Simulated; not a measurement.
Question: Pa I, 91 electrons, occupied as [Rn] 5f2.5 6d1 7s1.5 (fractional occupations, a model configuration). Calculated with a radial shooting solver on a logarithmic mesh with Libxc functionals: Dirac Kohn-Sham, OLYP, spin-unpolarised, spherical densities, point nucleus; open shells are shared between the two j in proportion to 2j + 1. Some entries of the table are withheld. Estimate them.

orbital,occ.,eigenvalue (hartree),<r^2> (bohr^2),r(max) (bohr)
1s1/2,2,-4144.670,0.0002696,(1)
2s1/2,2,-771.0811,0.003980,0.04933
2p1/2,2,-743.0933,0.002751,0.03532
2p3/2,4,-609.8159,0.003917,0.04413
3s1/2,2,-193.8813,0.02574,0.1392
3p1/2,2,-181.2122,0.02316,0.1289
3p3/2,4,-150.5826,0.02931,0.1465
3d3/2,4,-130.5419,0.02201,0.1127
3d5/2,6,-124.2878,0.02365,0.1174
4s1/2,2,-48.97272,0.1198,0.3100
4p1/2,2,-43.29407,(2),0.3061
4p3/2,4,-35.34535,(3),0.3403
4d3/2,4,-26.30334,(4),(5)
4d5/2,6,-24.83606,(6),(7)
4f5/2,6,-12.95043,0.1514,0.2883
4f7/2,8,-12.57160,0.1559,0.2927
5s1/2,2,-10.71710,0.5203,0.6468
5p1/2,2,-8.53566,0.5680,0.6666
5p3/2,4,-6.68315,0.7015,0.7386
5d3/2,4,-3.50206,0.9025,0.8020
5d5/2,6,-3.22904,0.9616,0.8259
6s1/2,2,-1.61451,2.574,1.389
6p1/2,2,-0.99735,(8),1.522
6p3/2,4,-0.70265,(9),1.719
7s1/2,1.5,-0.12837,21.31,3.646
6d3/2,0.4,-0.06688,14.58,2.435
6d5/2,0.6,-0.05181,17.75,2.577
5f5/2,1.07143,-0.04212,3.694,1.107
5f7/2,1.42857,-0.01770,4.447,1.131

Answer: 
(1) 1s1/2 r(max) (bohr): 0.008272
(2) 4p1/2 <r^2> (bohr^2): 0.1197
(3) 4p3/2 <r^2> (bohr^2): 0.1476
(4) 4d3/2 <r^2> (bohr^2): 0.1474
(5) 4d3/2 r(max) (bohr): 0.3282
(6) 4d5/2 <r^2> (bohr^2): 0.1564
(7) 4d5/2 r(max) (bohr): 0.3381
(8) 6p1/2 <r^2> (bohr^2): 3.273
(9) 6p3/2 <r^2> (bohr^2): 4.283

The run behind this needed 0.4 s of wall time on one thread (processor not recorded).
